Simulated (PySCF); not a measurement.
Molecule: `[H]/N=C1/CCC[C@H]1F`, C₅H₈FN.

Bonds (- single, = double, # triple, : aromatic): N1=C2, C2-C3, C3-C4, C4-C5, C5-C6, C6-F7, C6-C2. N1 carries H8; C3 carries H9, H10; C4 carries H11, H12; C5 carries H13, H14; C6 carries H15. Stereochemistry as in [H]/N=C1/CCC[C@H]1F. H10, H12, H13 are cis to F7 on the ring; H9, H11, H14 are trans to F7 on the ring.

Frames of a GFN2-xTB Langevin trajectory at 300 K; GIAO PBE0/pcSseg-1 shieldings in PySCF 2.14.0 with density-fitted response routines, gas phase, non-relativistic; equivalent atoms averaged within each frame.

Chemical shifts δ = σref − σ; NH3 for ¹⁵N (σ = 267.73 ppm); TMS for ¹³C (σ = 186.93 ppm) and ¹H (σ = 31.72 ppm); ¹⁹F (σ = 170.95 ppm) vs CFCl3, all at this level. The references are static minima.

Q: How do the shifts (ppm) fluctuate along the trajectory?

A: 
| time (fs) | N1 | C2 | C6 | C5 | C3 | C4 | F7 | H8 | H15 | H9 |
| --- | --- | --- | --- | --- | --- | --- | --- | --- | --- | --- |
| 250 | 371.8 | 199.1 | 101.6 | 40.8 | 39.5 | 22.8 | -208.3 | 11.42 | 4.50 | 3.57 |
| 425 | 361.5 | 191.8 | 88.1 | 33.4 | 34.0 | 20.2 | -237.3 | 12.79 | 3.99 | 3.18 |
| 625 | 334.0 | 185.1 | 98.4 | 35.1 | 46.7 | 20.3 | -225.4 | 11.09 | 5.16 | 3.90 |
| 800 | 363.2 | 185.6 | 95.5 | 31.6 | 34.3 | 24.1 | -187.7 | 10.47 | 5.74 | 2.96 |
| 1000 | 362.6 | 183.0 | 97.7 | 41.5 | 42.8 | 24.6 | -209.6 | 11.84 | 4.04 | 2.77 |
| mean of frames | 358.6 | 188.9 | 96.3 | 36.5 | 39.5 | 22.4 | -213.7 | 11.52 | 4.68 | 3.28 |
| standard deviation | 14.3 | 6.6 | 5.1 | 4.4 | 5.5 | 2.1 | 18.8 | 0.87 | 0.75 | 0.46 |

5 frames give an uncertainty of the mean of about the standard deviation over 2.2 at best, since frames this close in time may not be independent; classical motion lacks zero-point vibration, and the reference would need the same averaging.

Run times: 5 timed runs behind this (PBE0/pcSseg-1 NMR shielding; inputs of 15 atoms) needed 37 to 55 s of wall time each (median 43 s), on one thread of Intel Xeon at 2.5 GHz. The hosts were shared with other jobs.
